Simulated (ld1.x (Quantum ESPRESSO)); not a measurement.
**Transferability test, RRKJ potential for einsteinium**

ld1.x (Quantum ESPRESSO) 7.5 input, shortened:

```
&input
   title='Es', zed=99., rel=1, dft='PZ', iswitch=3,
   config='[Rn] 5f11 6d0 7s1 7p0'
 /
 &inputp
   pseudotype=2, tm=.false., rho0=0.005, lloc=-2, rcloc=1.35,
   nlcc=.true.
 /
4
6S  1  0   2.00   0.00  2.05  2.05  0.0
6P  2  1   6.00   0.00  2.00  2.00  0.0
5D  3  2  10.00   0.00  1.15  1.15  0.0
5F  4  3  11.00   0.00  1.15  1.15  0.0
 &test
   configts(1)='5d10 5f11 6s2 6p6 6d0 7s1 7p0'
 /
```

Occupied shells without a wave of their own: 7s. They enter only through the test configuration that unscreens the potential, and ld1.x also counts them in the model core charge.

Energies are relative to the spin-unpolarised reference configuration 5d10 5f11 6s2 6p6 6d0 7s1 7p0; without spin polarisation the order of configurations can differ from experiment. Spin-polarised rows fill each open shell by Hund’s rule, majority spin first.

ld1.x takes every shell without a wave as core, so the model core holds the 7s electrons as well and exchange and correlation see them twice. This cancels in the reference configuration, but the file is broken for other ones, and its errors say nothing about a proper core correction.

| valence configuration | charge | ΔE all-electron (eV) | error AE − PS (meV) |
| --- | --- | --- | --- |
| 5d10 5f11 6s2 6p6 6d0 7s2 7p0 | 0 | -6.936 | +358 |
| 5d10 5f11 6s2 6p6 6d0 7s0 7p0 | +2 | 12.745 | -1014 |
| 5d10 5f10 6s2 6p6 6d0 7s0 7p0 | +3 | 39.350 | -1644 |
| 5d10 5f11 6s2 6p6 6d0 7s1 7p1 | 0 | -3.468 | -85 |
| 5d10 5f11 6s2 6p6 6d1 7s1 7p0 | 0 | -3.524 | -356 |
| 5d10 5f11 6s2 6p6 6d1 7s0 7p0 | +1 | 3.200 | -1058 |
| 5d10 5f11 6s2 6p6 6d0 7s0 7p1 | +1 | 4.572 | -695 |
| 5d10 5f11 6s2 6p6 6d0 7s1 7p0 (spin-polarised) | +1 | -1.389 | +34 |
| 5d10 5f11 6s2 6p6 6d0 7s2 7p0 (spin-polarised) | 0 | -8.075 | +408 |

These tests converged, but a pseudo level misses the all-electron one widely, so the file describes the atom poorly there or has found another state: 5d10 5f10 6s2 6p6 6d0 7s0 7p0: empty 7s by 2.6 eV.

The potential misses its own reference levels by up to 0.6 eV.

Time and hardware: the run behind this took 3.5 s of wall time on one thread (processor not recorded).
